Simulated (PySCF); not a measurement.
Compound: C₆H₈AlF₃.
SMILES with atom numbers: `[F:1][C:2]([F:3])=[C:4]([F:5])[C@@H:6]1[CH2:7][CH2:8][AlH:9][CH2:10]1`

Structure used (PBE0-D3(BJ)/def2-SVP), in Å, numbered top down from 1:
```
atom  x, y, z in Å
F1     2.129   -1.773    1.821
C2     2.447   -1.347    0.617
F3     3.636   -1.760    0.251
C4     1.643   -0.587   -0.125
F5     2.073   -0.220   -1.339
C6     0.296   -0.086    0.261
C7    -0.802   -0.681   -0.655
C8    -2.182   -0.083   -0.337
Al9   -1.705    1.771    0.115
C10    0.231    1.460    0.249
H11    0.109   -0.442    1.288
H12   -0.787   -1.781   -0.570
H13   -0.525   -0.451   -1.699
H14   -2.913   -0.257   -1.141
H15   -2.607   -0.568    0.564
H16   -2.577    3.084    0.319
H17    0.709    1.829   -0.680
H18    0.798    1.906    1.080
```

NICS is the negative of the GIAO shielding at a point without a nucleus: at the ring centre (0) and 1 Å above and below it (1); zz is the component along the ring normal. Level: GIAO HF/pcSseg-1 (PySCF, non-relativistic, gas phase) on the PBE0-D3(BJ)/def2-SVP geometry, one conformer.

Ring bond lengths (Å): C6–C7 1.548, C7–C8 1.537, C8–Al9 1.967, Al9–C10 1.966, C10–C6 1.547.

Task: Give the NICS values of each ring in ppm.

Result: 
```
            ring                                              type  NICS(0)  NICS(1), two faces  NICS(1)zz, two faces  rms pucker (Å)  centre to ring atoms, mean (Å)
C6–C7–C8–Al9–C10  5-membered ring with Al; formal bonds all single     -3.5         -3.1 / -2.9           -0.7 / -1.0            0.19                            1.43
```

Task: What can be read from them?

Result: 
- C6–C7–C8–Al9–C10: mean NICS(1)zz -0.9 ppm, near zero. C6, C7, C8, C10 have four or more neighbours; no verdict on aromaticity is drawn.

Task: At the first NICS(1) probe listed for ring C6–C7–C8–Al9–C10, 1 Å off the ring, what do the in-plane components average?

Result: The isotropic value is a third of the trace: (3 × -3.1 − (-0.7))/2 = -4.3 ppm.

Task: How do the values depend on the level or the medium?

Result: 
| level | NICS(0), C6–C7–C8–Al9–C10 | mean NICS(1)zz, C6–C7–C8–Al9–C10 |
| --- | --- | --- |
| HF/pcSseg-1, gas | -3.5 | -0.9 |
| PBE0/pcSseg-1, gas | -3.3 | -1.3 |

The geometry is the same throughout.

Wall times with 18 atoms in the input: HF/pcSseg-1 NMR shielding, 19 s; PBE0/pcSseg-1 NMR shielding, 38 s. They ran on one thread of Arm Neoverse V2. The times give a sense of scale, and aren't a controlled comparison. The hosts were shared with other jobs.
